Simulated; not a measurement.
Reactions of `NC(S)O[SiH3]`.

Calculated with an electronic-structure code (gas phase, PBE0-D4/def2-TZVP geometries, no zero-point term in ΔE). CCSD(T)/CBS is the MP2 limit (def2-TZVPP, def2-QZVPP) plus CCSD(T) − MP2 in def2-TZVPP, frozen cores. This one scheme is used for every species, atoms too. Double bonds are as drawn, so ΔE can hold a change between cis and trans. Functionals use def2-TZVPP. B3LYP here is the variant with VWN-RPA as its local correlation; programs differ in this. No spin–orbit coupling; open shells (•) take unrestricted orbitals. Spin–orbit coupling would lower the free atoms: a little for C, O, S, Si. Each species was taken in one conformer, which may not be the lowest.

```csv
reaction,PBE-D4 (eV),ωB97M-V (eV),B3LYP-D4 (eV)
`NC(S)O[SiH3]` + `B/C(C)=C/F` → `C/C([SiH3])=C\F` + `BOC(N)S`,-0.28,-0.24,-0.23
`NC(S)O[SiH3]` + `[SiH3]Cl` → `NC(S)[SiH2]Cl` + silanol,-0.46,-0.44,-0.41
`NC(S)O[SiH3]` + H₂O → `OC(S)O[SiH3]` + NH₃,0.09,0.08,0.09
`NC(S)O[SiH3]` + H₂O → `NC(O)O[SiH3]` + H₂S,-0.05,-0.14,-0.11
`NC(S)O[SiH3]` + H₂ → `[SiH3]OCS` + NH₃,-0.52,-0.56,-0.58
`NC(S)O[SiH3]` → `OCN[SiH2]S`,-0.77,-0.74,-0.72
`NC(S)O[SiH3]` + CH₃SH → `NC(S)CS` + silanol,-0.16,-0.17,-0.14
`NC(S)O[SiH3]` → C• + 7 H• + N• + O• + S• + Si•,43.06,42.62,42.37
`NC(S)O[SiH3]` → `NC(O)S[SiH3]`,0.15,0.28,0.30
`NC(S)O[SiH3]` + H₂ → `NCO[SiH3]` + H₂S,-0.56,-0.64,-0.64
```

Q: Give the CCSD(T)/CBS values in the same order. (Estimate.)

A: Computed: -0.24, -0.49, 0.13, -0.06, -0.60, -0.76, -0.27, 42.43, 0.27, -0.64 eV.

Largest T1 diagnostic: 0.014, for `BOC(N)S`.

Wall times of runs on species here (2 to 12 atoms): PBE-D4/def2-TZVPP single point (19 runs), 0.1 to 5.5 s each; B97M-V/def2-TZVPP single point (13 runs), 0.15 to 13 s each; PBE0-D4/def2-TZVP relaxation (19 runs), 0.15 to 84 s each; CCSD(T)/def2-TZVPP single point (19 runs), 0.1 s to 7.1 min each. They ran on 2 to 4 threads of various AMD EPYC, Arm Neoverse and Intel Xeon processors (where recorded). Some hosts were shared with other jobs. The program was a development build.
